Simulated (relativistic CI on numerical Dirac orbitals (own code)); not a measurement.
Calculated at this level of theory: Dirac-Coulomb-Breit CI, KLI orbitals optimised for each configuration, QED by a radiative potential, unscaled Slater integrals (own radial code, finite nucleus).

Configuration list (outside the closed core [Ar] 3d10): 4s2.4p6.4d5, 4s2.4p6.4d4.4f, 4s2.4p5.4d6, 4s2.4p5.4d5.4f, 4s.4p6.4d6, 4s.4p6.4d5.4f, 4s2.4p6.4d3.4f.5s, 4s2.4p6.4d4.5s, 4s2.4p6.4d4.5p, 4s2.4p6.4d4.5d, 4s2.4p5.4d5.5s, 4s2.4p6.4d4.5f, 4s2.4p6.4d3.5s.5p, 4p6.4d6.4f, 4s2.4p6.4d4.5g, 4s.4p6.4d4.4f.5s, 4s2.4p6.4d4.6s, 4p6.4d7, 4p5.4d8, 4p5.4d7.4f, 4s2.4p6.4d3.5s2, 4s2.4p6.4d2.4f.5s2, 4s2.4p5.4d3.4f.5s2, 4s.4p6.4d3.4f.5s2. Double excitations out of closed p, d and f shells are left out; levels of such configurations are missing from the list, as are those of other unlisted configurations, and high levels can miss mixing partners. These lack a partner that the ground configuration has and come out too high: 4s2.4p5.4d5.5s.

At this charge energies of transitions that change n are usually good to better than 1 %, and those within a shell (Δn = 0) to a few per cent.

Outline of the computed level scheme of Rf LXIV. Lowest level of each configuration: 4s2.4p6.4d5 2D_5/2 at 0.000 eV; 4s2.4p6.4d4.4f 4G°_5/2 at 330.723 eV; 4s2.4p5.4d6 4G°_11/2 at 389.168 eV.

Some strong electric-dipole decays among the lowest 45 levels: 4s2.4p5.4d6 2D°_5/2 → 4s2.4p6.4d5 2D_5/2 (5.7e+11 s⁻¹); 4s2.4p5.4d6 4D°_7/2 → 4s2.4p6.4d5 2D_5/2 (2.9e+11 s⁻¹); 4s2.4p5.4d6 4D°_7/2 → 4s2.4p6.4d5 2D_5/2 (2.6e+11 s⁻¹); 4s2.4p6.4d4.4f 2F°_7/2 → 4s2.4p6.4d5 2D_5/2 (1.4e+11 s⁻¹); 4s2.4p5.4d6 2D°_5/2 → 4s2.4p6.4d5 4G_7/2 (2.1e+10 s⁻¹); 4s2.4p5.4d6 4D°_7/2 → 4s2.4p6.4d5 2G_9/2 (2.0e+10 s⁻¹); 4s2.4p5.4d6 4G°_11/2 → 4s2.4p6.4d5 2H_11/2 (1.8e+10 s⁻¹); 4s2.4p5.4d6 4F°_9/2 → 4s2.4p6.4d5 4G_7/2 (1.2e+10 s⁻¹).

LS names give the leading component of a level, which can be under half, so a name can repeat, a term be missing and a line seem to break the LS rules.

The calculation behind this needed 12 s on one thread of Intel Xeon 6975P-C (Granite Rapids). The host was shared with other jobs, which can slow a run.
